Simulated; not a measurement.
Problem. Isoelectronic series with 60 electrons, all held in the configuration [Kr] 4d10 4f12 5s2, which need not be the ground one along the series. Method: Dirac Kohn-Sham, LDA (Slater exchange, Perdew-Wang correlation), spin-unpolarised, spherical densities, finite nucleus; open shells fill j = l - 1/2 first; Fermi nuclear charge, rms radius of each element as measured or else 0.836 A^(1/3) + 0.57 fm; computed with a radial shooting solver on a logarithmic mesh with Libxc functionals. Total energies (hartree) and mean radii <r> (bohr) (* marks an orbital that is empty in some or all of the ions):

| ion | E (hartree) | 6s1/2* | 5p3/2* | 5p1/2* | 4f7/2 | 4f5/2 | 5s1/2 | 4d5/2 |
|---|---|---|---|---|---|---|---|---|
| Ta13+ | -15558.7709 | 1.746 | 1.083 | 1.028 | 0.5683 | 0.5625 | 0.9774 | 0.5185 |
| Os16+ | -17178.0115 | 1.550 | 0.9800 | 0.9279 | 0.5074 | 0.5022 | 0.8903 | 0.4826 |
| Au19+ | -18895.4479 | 1.396 | 0.8963 | 0.8462 | 0.4605 | 0.4556 | 0.8172 | 0.4510 |
| Pb22+ | -20714.2527 | 1.271 | 0.8266 | 0.7776 | 0.4228 | 0.4181 | 0.7550 | 0.4231 |
| At25+ | -22638.2421 | 1.167 | 0.7674 | 0.7190 | 0.3916 | 0.3870 | 0.7012 | 0.3983 |
| Ra28+ | -24671.1965 | 1.079 | 0.7164 | 0.6683 | 0.3651 | 0.3607 | 0.6542 | 0.3763 |
| Pa31+ | -26818.9375 | 1.002 | 0.6719 | 0.6238 | 0.3424 | 0.3380 | 0.6126 | 0.3565 |
| Pu34+ | -29085.4301 | 0.9358 | 0.6328 | 0.5843 | 0.3226 | 0.3181 | 0.5754 | 0.3387 |
| Bk37+ | -31479.4904 | 0.8769 | 0.5980 | 0.5489 | 0.3051 | 0.3006 | 0.5420 | 0.3225 |
| Fm40+ | -34006.1099 | 0.8244 | 0.5668 | 0.5169 | 0.2895 | 0.2850 | 0.5116 | 0.3078 |
| Sg46+ | -39495.7260 | 0.7342 | 0.5132 | 0.4612 | 0.2629 | 0.2584 | 0.4584 | 0.2821 |
| Mt49+ | -42479.8934 | 0.6950 | 0.4899 | 0.4366 | 0.2515 | 0.2469 | 0.4349 | 0.2707 |
| Cn52+ | -45641.3942 | 0.6590 | 0.4686 | 0.4137 | 0.2410 | 0.2364 | 0.4130 | 0.2602 |
| Mc55+ | -48997.4156 | 0.6256 | 0.4490 | 0.3924 | 0.2315 | 0.2268 | 0.3925 | 0.2505 |
| Og58+ | -52567.3247 | 0.5947 | 0.4309 | 0.3723 | 0.2227 | 0.2179 | 0.3733 | 0.2415 |

Estimate the row of Lr43+.

Solution. E (hartree) -36674.6752; 6s1/2* 0.7771; 5p3/2* 0.5387; 5p1/2* 0.4879; 4f7/2 0.2755; 4f5/2 0.2710; 5s1/2 0.4839; 4d5/2 0.2944.

Timing: 16 timed runs behind this needed 0.13 to 0.15 s of wall time each (median 0.13 s), on one thread (processor not recorded).
